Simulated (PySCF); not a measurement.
Members of one family of related compounds. Theory: PySCF, TDDFT CAM-B3LYP/def2-SVPD, vertical, gas phase, core orbitals frozen in the response. Geometries: PBE0-D3(BJ)/def2-SVP; one conformer of each isolated species. Triplets are in the Tamm–Dancoff approximation. 'Strongest' means the level of largest summed f among the lowest 15 singlets; it needn't be the same kind of state in each. Atoms past krypton carry core potentials; spin–orbit coupling is left out.

Task: Rank by computed lowest singlet excitation energy, lowest first.
A. GeHMe2F (`[CH3][GeH]([CH3])[F]`)
B. GeHMe2Br (`[CH3][GeH]([CH3])[Br]`)
C. GeHMe2(SiH3) (`[CH3][GeH]([CH3])[SiH3]`)
D. GeHMe2I (`[CH3][GeH]([CH3])[I]`)
E. GeHMe2(NHMe) (`C[NH][GeH]([CH3])[CH3]`)
F. GeHMe2(NMe2) (`C[N](C)[GeH]([CH3])[CH3]`)

Result: D (5.38 eV), F (5.64 eV), E (5.81 eV), B (6.48 eV), C (7.09 eV), A (8.07 eV).

| SMILES | S1 (eV) | strongest (eV) | first f ≥ 0.01 (nm) | f (strongest) | f (S1) | α (au) | S1 mainly |
| --- | --- | --- | --- | --- | --- | --- | --- |
| [H][Ge]([CH3])([CH3])[I] | 5.38 | 7.91 | 180 | 0.16 | 0.009 | 92.5 | H→L (93%) |
| [H][Ge]([CH3])([CH3])[N](C)C | 5.64 | 6.77 | 192 | 0.06 | 0.006 | 89.2 | H→L (76%) |
| [H][Ge]([CH3])([CH3])[NH]C | 5.81 | 8.81 | 175 | 0.07 | 0.010 | 77.2 | H→L (63%) |
| [H][Ge]([CH3])([CH3])[Br] | 6.48 | 8.61 | 191 | 0.34 | 0.019 | 77.9 | H→L (84%) |
| [H][Ge]([CH3])([CH3])[SiH3] | 7.09 | 7.75 | 175 | 0.54 | 0.027 | 88.9 | H→L (84%) |
| [H][Ge]([CH3])([CH3])[F] | 8.07 | 9.33 | 150 | 0.34 | 0.006 | 55.2 | H→L+1 (88%) |

H and L stand for HOMO and LUMO.

Time and hardware: 6 timed runs behind this (TDDFT CAM-B3LYP/def2-SVPD; inputs of 11 to 19 atoms) needed 1.8 to 3.7 min of wall time each (median 3.1 min), on one thread of Arm Neoverse N1 or Intel Xeon at 2.5 GHz. The hosts were shared, so the times are rough.
